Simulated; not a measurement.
`[OH][Zr]([F])([F])[Cl]` + `C[Se]CC=S` → `C[Se][Zr]([F])([F])[Cl]` + `OCC=S`  (formal exchange of groups at a Zr–O bond)

Gas-phase electronic energies from the program, PBE0-D4/def2-TZVP geometries. CCSD(T)/CBS is the MP2 limit (def2-TZVPP, def2-QZVPP) plus CCSD(T) − MP2 in def2-TZVPP, frozen cores. DFT in def2-TZVPP. B3LYP here is the variant with VWN-RPA as its local correlation; programs differ in this. def2 core potentials past Kr. For Se, Zr outer-core shells are correlated without core-valence functions, which leaves a few kJ/mol of doubt a bond. Scalar relativity is left out up to krypton. Each species was taken in one conformer, which may not be the lowest. Close contacts that the SMILES don't draw, and that count in the energies: H···Zr 2.72 Å in `C[Se][Zr]([F])([F])[Cl]`.

```json
{"level": "PBE-D4", "ΔE (kJ/mol)": "80.7", "difference from CCSD(T)/CBS": "-11.5"}
{"level": "r2SCAN-D4", "ΔE (kJ/mol)": "82.7", "difference from CCSD(T)/CBS": "-9.5"}
{"level": "PBE0-D4", "ΔE (kJ/mol)": "80.9", "difference from CCSD(T)/CBS": "-11.3"}
{"level": "B3LYP-D4", "ΔE (kJ/mol)": "91.4", "difference from CCSD(T)/CBS": "-0.8"}
{"level": "ωB97M-V", "ΔE (kJ/mol)": "90.0", "difference from CCSD(T)/CBS": "-2.2"}
{"level": "B2PLYP", "ΔE (kJ/mol)": "91.5", "difference from CCSD(T)/CBS": "-0.7"}
{"level": "r2SCAN", "ΔE (kJ/mol)": "82.2", "difference from CCSD(T)/CBS": "-10.0"}
{"level": "PBE0", "ΔE (kJ/mol)": "79.6", "difference from CCSD(T)/CBS": "-12.6"}
{"level": "B3LYP", "ΔE (kJ/mol)": "88.9", "difference from CCSD(T)/CBS": "-3.3"}
{"level": "HF/def2-TZVPP", "ΔE (kJ/mol)": "92.9", "difference from CCSD(T)/CBS": "0.7"}
{"level": "MP2/def2-TZVPP", "ΔE (kJ/mol)": "96.5", "difference from CCSD(T)/CBS": "4.3"}
{"level": "CCSD/def2-TZVPP", "ΔE (kJ/mol)": "91.3", "difference from CCSD(T)/CBS": "-0.9"}
{"level": "CCSD(T)/def2-TZVPP", "ΔE (kJ/mol)": "88.6", "difference from CCSD(T)/CBS": "-3.6"}
{"level": "HF/def2-QZVPP", "ΔE (kJ/mol)": "93.8", "difference from CCSD(T)/CBS": "1.6"}
{"level": "SCS-MP2/def2-QZVPP", "ΔE (kJ/mol)": "100.3", "difference from CCSD(T)/CBS": "8.1"}
{"level": "CCSD/CBS(def2)", "ΔE (kJ/mol)": "94.9", "difference from CCSD(T)/CBS": "2.7"}
{"level": "CCSD(T)/CBS", "ΔE (kJ/mol)": "92.2", "difference from CCSD(T)/CBS": "0"}
```

Largest T1 diagnostic among the species: 0.017.

CCSD(T)/CBS has its own doubt, a few kJ/mol and more with outer-core shells, so smaller differences from it don't rank the levels.

Wall-clock times of runs on species here (6 to 11 atoms): PBE0-D4/def2-TZVPP single point (4 runs), 2.1 to 4.8 s each on 2 to 4 threads, plus one NVIDIA H100 GPU for one of the runs; r2SCAN-D4/def2-TZVPP single point (4 runs), 2.6 to 7 s each on 2 to 4 threads, plus one NVIDIA H100 GPU for one of the runs; MP2/def2-QZVPP single point (4 runs), 5.5 to 45 s each on 2 to 4 threads, plus one NVIDIA H100 GPU for one of the runs; PBE0-D4/def2-TZVP vibrational analysis (3 runs), 67 s to 2.1 min each on 2 to 4 threads, plus one NVIDIA H100 GPU for one of the runs. They ran on AMD EPYC 7R13 or Arm Neoverse V1. The hosts and some GPUs were shared with other jobs. The program was a development build.
